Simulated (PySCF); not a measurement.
Species: CH₅BN₂O.
SMILES with atom numbers: `[NH2:1][BH:2][NH:3][CH:4]=[O:5]`

A calculation gives these core lines: B 1s: 196.24 eV; C 1s: 293.98 eV; N 1s: 405.03 (area 1), 405.80 (area 1) eV; O 1s: 537.50 eV.

Computed with PySCF, delta-SCF UKS SCAN, pcX-2 on the ionised atom, pcseg-1 elsewhere, spin-free X2C. Isolated species at its PBE0-D3(BJ)/def2-SVP geometry (one conformer only).

Question: Assign the N 1s lines to atoms.

Answer: 405.03 eV: N1 (boron-bound nitrogen); 405.80 eV: N3 (amide nitrogen). Lowest listed N 1s: N1, bonded to 2 H and B. Highest, 0.77 eV above it: N3, bonded to C, H and B. Summing the Pauling electronegativity differences to the bonded atoms, each weighted by its formal bond order, gives -2.68 for the lowest site and -2.33 for the highest.

Bonded neighbours of each site: N1: 2 H and B; B2: 2 N and H; N3: C, H and B; C4: O (double bond), N and H; O5: C (double bond).

Question: What is the longest wavelength that can ionise B 1s of B2 vertically?

Answer: λ = hc/E = 12398.42 eV Å / 196.24 eV = 63.180 Å.

Shape of the structure used: `[NH2:1][BH:2][NH:3][CH:4]=[O:5]`: N1–B2–N3–C4 0°, B2–N3–C4–O5 0°, H–N1–B2–N3 0°, H–N1–B2–N3 180°.

Time and hardware: the PySCF run behind this (10 atoms in its input) needed 26 s (wall time) on one thread (processor not recorded).
